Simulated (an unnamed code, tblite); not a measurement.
Cost and result up the ladder for W(C5H4Me)2F2 (C12H14F2W) (29 atoms). Total charge 0; singlet. Geometry: PBE0-D4/def2-SVP.

Cartesian coordinates in Å:
```
W -0.327 0.260 -0.098
C 1.234 1.507 1.302
C 1.580 1.105 2.690
C 1.840 1.009 0.109
C 1.169 1.635 -1.002
C 0.079 2.432 -0.502
C 0.156 2.329 0.923
H 1.258 1.866 3.414
H 2.663 0.948 2.794
H 1.063 0.159 2.921
H 2.736 0.394 0.065
H 1.516 1.617 -2.029
H -0.565 3.104 -1.064
H -0.575 2.741 1.617
C -0.926 -2.007 -0.779
C -1.025 -3.143 0.175
C -1.960 -1.108 -1.107
C -1.480 -0.093 -1.993
C -0.090 -0.400 -2.209
C 0.268 -1.541 -1.406
H -0.329 -3.948 -0.100
H -2.047 -3.546 0.203
H -0.763 -2.778 1.183
H -2.954 -1.129 -0.663
H -2.086 0.645 -2.513
H 0.547 0.062 -2.956
H 1.230 -2.051 -1.392
F -0.217 -0.799 1.573
F -1.995 0.731 0.845
```

The unnamed code on 6 threads of Intel Xeon 6975P-C on a shared host; xTB runs through tblite. Times are rough, summed over both states, and most runs start from the orbitals of an earlier one. PBE0-D4/def2-SVP serves as the yardstick here, not as an exact answer. The other state is a doublet.

In the def2 sets W takes a core potential; there is no spin–orbit coupling. The xTB rows come from tblite.

Raw xTB energies of ions are shifted by several eV.

| level | functions | wall time |
| --- | --- | --- |
| GFN1-xTB | 93 | – |
| GFN2-xTB | 79 | – |
| PBE-D4/def2-SVP | 298 | 8.6 s |
| PBE0-D4/def2-SVP | 298 | 22 s |

**Question.** Estimate what each level gives for the vertical IE (eV).

**Answer.** 
| level | vertical IE (eV) | difference from PBE0-D4/def2-SVP (eV) |
| --- | --- | --- |
| GFN1-xTB | 11.98 | 5.61 |
| GFN2-xTB | 10.12 | 3.75 |
| PBE-D4/def2-SVP | 6.26 | -0.11 |
| PBE0-D4/def2-SVP | 6.37 | 0.00 |
